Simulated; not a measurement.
CH3FGeO (`F[CH]1[O][GeH2]1`). The species carries charge 0 and has multiplicity 1.

| atom | x (Å) | y (Å) | z (Å) |
| --- | --- | --- | --- |
| F1 | -0.232 | 0.798 | -1.816 |
| C2 | -0.253 | -0.202 | -0.896 |
| O3 | 0.973 | -0.558 | -0.424 |
| Ge4 | -0.004 | 0.220 | 0.964 |
| H5 | -0.898 | -1.004 | -1.259 |
| H6 | -0.224 | -0.801 | 2.080 |
| H7 | 0.637 | 1.548 | 1.352 |

(1) List the harmonic frequencies (cm⁻¹, unscaled) at PBE0-D4/def2-TZVP. (An estimate is asked.)

(2) Is this a minimum?

(3) Give the ideal-gas thermochemistry at 298.15 K and 1 bar (rigid rotor, harmonic oscillator; point group C1, symmetry number 1).

(4) And at 400, 500, 600, 800 and 1000 K?

(5) Rotational constants (cm⁻¹)?

Results:

(1) The program gave: 237, 389, 411, 550, 598, 643, 681, 840, 1065, 1146, 1182, 1352, 2182, 2212, 3098.

(2) Yes, all 15 modes are real.

(3) Zero-point energy 99.2 kJ/mol; H(298) − E = 114.1 kJ/mol; entropy 299.5 J/(mol·K), of which translation 168.8, rotation 106.3, vibration 24.4; G(298) − E = 24.7 kJ/mol.

(4) 
| T (K) | H − E (kJ/mol) | S (J/mol/K) | G − E (kJ/mol) |
| --- | --- | --- | --- |
| 400 | 122.6 | 324.0 | -7.0 |
| 500 | 132.3 | 345.6 | -40.5 |
| 600 | 142.9 | 365.0 | -76.1 |
| 800 | 166.5 | 398.8 | -152.6 |
| 1000 | 192.1 | 427.3 | -235.2 |

(5) 0.4303, 0.1075, 0.09467.

Wall times of runs on this molecule (7 atoms): PBE0-D4/def2-TZVP relaxation, 17 s; PBE0-D4/def2-TZVP vibrational analysis, 54 s. They ran on 4 threads (processor not recorded). The program was a development build.
